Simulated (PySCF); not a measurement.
**Computed structure and properties of Yb(CN)2**

System: Yb(CN)2 (singlet in the valence; each metal's 4f electrons, 14 of them, lie in its core potential, out of spins and levels); start: template (C2v). Method: PySCF 2.14.0, RKS PBE0, Yb lcecp-0-SVP with ECP60, C def2-SVP, N def2-SVP; non-relativistic Hamiltonian with scalar-relativistic core potentials where named; density fitting; no spin-orbit coupling.

Input of the relaxation:

```python
mol = gto.M(atom='''
Yb    -0.00000     0.00000    -0.29840
C      2.32170    -0.00000     0.74060
N      3.38970    -0.00000     1.21860
C     -2.32170     0.00000     0.74060
N     -3.38970     0.00000     1.21860''',
    basis={'Yb': 'lcecp-0-SVP', 'C': 'def2-SVP', 'N': 'def2-SVP'},
    ecp={'Yb': 'lcecp-0-SVP'},
    charge=0, spin=0)
mf = dft.RKS(mol, xc='PBE0')
mf.grids.atom_grid = (50, 194)  # f atoms: unpruned, at least (60, 302)
mf = mf.density_fit()  # fitting sets: Yb AutoAux, C def2-universal-JKFIT, N def2-universal-JKFIT
mf.conv_tol = 1e-08; mf.max_cycle = 55
mf.kernel(dm0)  # dm0: converged density of the start geometry
# quasi-Newton relaxation in Cartesian coordinates to a largest gradient under 0.00045 Eh/bohr, steps kept in the point group
```

Run from Python with OMP_NUM_THREADS=2; the lines above give its settings. Where DIIS fails, smearing, a level shift and second-order steps follow.
It took 64 s on 2 threads of Intel(R) Xeon(R) Platinum 8375C CPU @ 2.90GHz (Ice Lake), on a shared host, from the converged density of the start.

Course of the relaxation:

```csv
step,energy above end (eV),largest force component within the symmetry (eV/Å)
0,0.1008,0.679
1,0.0541,0.538
2,0.0338,0.927
3,0.0248,0.139
4,0.0232,0.036
5,0.0190,0.554
6,0.0164,0.251
7,0.0118,0.039
14,0.0005,0.058
15,0.0004,0.112
16,0.0002,0.011
17,0.0001,0.013
18,0.0000,0.032
19,0.0000,0.014
```
(The steps between are left out.)

Relaxed geometry (nearly D∞h):

```xyz
5

Yb    0.0000    0.0000    0.7450
C     2.4763    0.0000    0.7082
N     3.6436    0.0000    0.7293
C    -2.4763    0.0000    0.7082
N    -3.6436    0.0000    0.7293
```

| contact | Å |
| --- | --- |
| Yb1–C2 (CN) | 2.477 |
| Yb1–C4 (CN) | 2.477 |

On the finer grid (75, 302):

```
HOMO                                                          : not given (4f levels lie in the core)
LUMO                                                          : not given (4f levels lie in the core)
Dipole about the centre of mass                               : 0.22 D
Set of Mulliken populations of Yb1 outside the core potential : s 2.37, p 6.18, d 0.45, f 0.01
D3(BJ) dispersion energy (not in the energies)                : -0.089 eV
```

```tsv
atom	Mulliken (e)	Löwdin (e)	spin (e)
Yb1	1.00	0.84	0.00
C2	-0.31	-0.34	0.00
N3	-0.19	-0.08	0.00
C4	-0.31	-0.34	0.00
N5	-0.19	-0.08	0.00
```

The 4f levels lie in the core potential and are missing.

On the grid (50, 194), as all that follows. Harmonic modes: a minimum within the noise of the softest modes; lowest 12 cm⁻¹ (negative: unstable), highest 2275 cm⁻¹, zero-point energy 0.344 eV.

Taking off one CN (charge -1, singlet; the rest: singlet) in vacuum, both parts rigid, costs 7.49 eV; the small basis without counterpoise inflates it. Most of it is the attraction of opposite charges; other ways to part are cheaper, and one spin state was tried for the rest.

Rigid scan of CN along the line from its metal:

```json
{"distance to C2 (Å)": "2.18", "energy (eV)": "0.504"}
{"distance to C2 (Å)": "2.28", "energy (eV)": "0.198"}
{"distance to C2 (Å)": "2.38", "energy (eV)": "0.044"}
{"distance to C2 (Å)": "2.48", "energy (eV)": "0.000"}
{"distance to C2 (Å)": "2.58", "energy (eV)": "0.035"}
{"distance to C2 (Å)": "2.68", "energy (eV)": "0.127"}
{"distance to C2 (Å)": "2.88", "energy (eV)": "0.413"}
{"distance to C2 (Å)": "3.18", "energy (eV)": "0.955"}
{"distance to C2 (Å)": "3.58", "energy (eV)": "1.685"}
{"distance to C2 (Å)": "4.08", "energy (eV)": "2.468"}
```

One start shape was tried, so this needn't be the lowest isomer.

An lcecp potential fixes the number of 4f electrons, so in runs with it no electron can move into or out of that shell.
